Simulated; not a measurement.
Lr3+, 100 electrons, occupied as [Rn] 5f13 6f1 (not the ground configuration).

All-electron calculation, scalar-relativistic Kohn-Sham, SCAN, spin-polarised, spherical densities, finite nucleus; open shells are filled with parallel spins first (spin-orbit coupling, left out, can overturn this in heavy ions); meta-GGA in the generalised Kohn-Sham scheme; Fermi nuclear charge, rms radius 5.95 fm (estimated from 0.836 A^(1/3) + 0.57 fm). Program: a radial shooting solver on a logarithmic mesh with Libxc functionals.

Energy parts (Ry):
| part | energy |
|---|---|
| total | -74989.6592 |
| kinetic | 93227.0930 |
| electron-nucleus | -194210.8606 |
| Hartree | 27158.1019 |
| exchange-correlation | -1163.9936 |

Orbitals (lengths in bohr, moments of r in powers of bohr; r(90%) holds 90 % of the orbital's charge):
orbital  occ.  eigenvalue (Ry)  r(90%)      <r>
1s down     1        -11314.36  0.0215  0.01142
1s up       1        -11314.36  0.0215  0.01142
2s up       1        -2219.170  0.0753  0.04788
2s down     1        -2219.169  0.0753  0.04788
2p up       3        -1757.895  0.0760  0.04633
2p down     3        -1757.894  0.0760  0.04633
3s up       1        -583.1575   0.183   0.1240
3s down     1        -583.1469   0.183   0.1240
3p up       3        -457.9267   0.196   0.1311
3p down     3        -457.9140   0.196   0.1311
3d up       5        -367.6286   0.186   0.1202
3d down     5        -367.6167   0.186   0.1202
4s up       1        -160.6700   0.380   0.2657
4s down     1        -160.6610   0.380   0.2657
4p up       3        -119.8812   0.420   0.2914
4p down     3        -119.8738   0.420   0.2914
4d up       5        -85.30066   0.444   0.3011
4d down     5        -85.29144   0.444   0.3011
4f up       7        -51.11833   0.443   0.2898
4f down     7        -51.10310   0.443   0.2898
5s up       1        -39.80078   0.754   0.5362
5s down     1        -39.74811   0.754   0.5359
5p up       3        -26.65511   0.863   0.6094
5p down     3        -26.58714   0.863   0.6091
5d up       5        -14.59263    1.01   0.6985
5d down     5        -14.52186    1.01   0.6986
6s up       1         -7.79635    1.65    1.165
6s down     1         -7.76367    1.65    1.165
6p up       3         -4.71661    2.08    1.452
6p down     3         -4.68947    2.08    1.452
5f up       7         -3.59074    1.49   0.9503
5f down     6         -3.53441    1.49   0.9525
6f up       1         -0.85462    6.38    4.383

The highest occupied level is 6f up at -11.628 eV. Spin moment in Bohr magnetons: 2. The electron density at the nucleus is 1.781e+07 e/bohr^3 (large components only). Summed over all electrons, <r^2> = 64.89 bohr^2, which gives a Langevin (diamagnetic) susceptibility term of -51.4 x 10^-6 cm^3/mol.

The run behind this took 0.33 s of wall time on one thread (processor not recorded).
